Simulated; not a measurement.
Reactions of `NC[O][GeH3]`.

Calculated with an electronic-structure code (gas phase, PBE0-D4/def2-TZVP geometries, no zero-point term in ΔE). CBS: MP2 limit from def2 TZ/QZ plus the TZ coupled-cluster correction, frozen cores. This one scheme is used for every species, atoms too. No spin–orbit coupling; open shells (•) take unrestricted orbitals. Spin–orbit coupling would lower the free atoms: a little for C, O; clearly for Ge. Elements past krypton have def2 core potentials. Bonds to Ge, Te are less sure, by a few kJ/mol each and by 10 to 20 or more in all where they break to atoms, as the def2 sets lack core-valence functions. Scalar relativity is left out up to krypton. Each species was taken in one conformer, which may not be the lowest.

| reaction | MP2/CBS(def2) (kJ/mol) | CCSD(T)/CBS(def2) (kJ/mol) |
| --- | --- | --- |
| `NC[O][GeH3]` + H₂Te → `[GeH3][O]C[TeH]` + NH₃ | -17 | -10 |
| `NC[O][GeH3]` + `[AlH2][SH]` → `NC[S][AlH2]` + `[OH][GeH3]` | -5 | 1 |
| `NC[O][GeH3]` + NH₃ → `NCN` + `[OH][GeH3]` | 5 | 6 |
| `NC[O][GeH3]` → C• + Ge• + 7 H• + N• + O• | 3698 | 3672 |
| `NC[O][GeH3]` + H₂ → `C[O][GeH3]` + NH₃ | -58 | -60 |
| `NC[O][GeH3]` → `[NH2][GeH2][CH2]O` | -8 | -4 |
| `NC[O][GeH3]` → `[CH2]N`• + `[O][GeH3]`• | 452 | 413 |

Largest T1 diagnostic: 0.016, for `[CH2]N`•.

Wall-clock times of runs on species here (2 to 11 atoms): PBE0-D4/def2-TZVP relaxation (13 runs), 0.15 to 71 s each; PBE0-D4/def2-TZVP vibrational analysis (10 runs), 0.15 s to 3.1 min each. They ran on 2 to 4 threads of various AMD EPYC, Arm Neoverse and Intel Xeon processors (where recorded). Some hosts were shared, so the times are rough. The program was a development build.
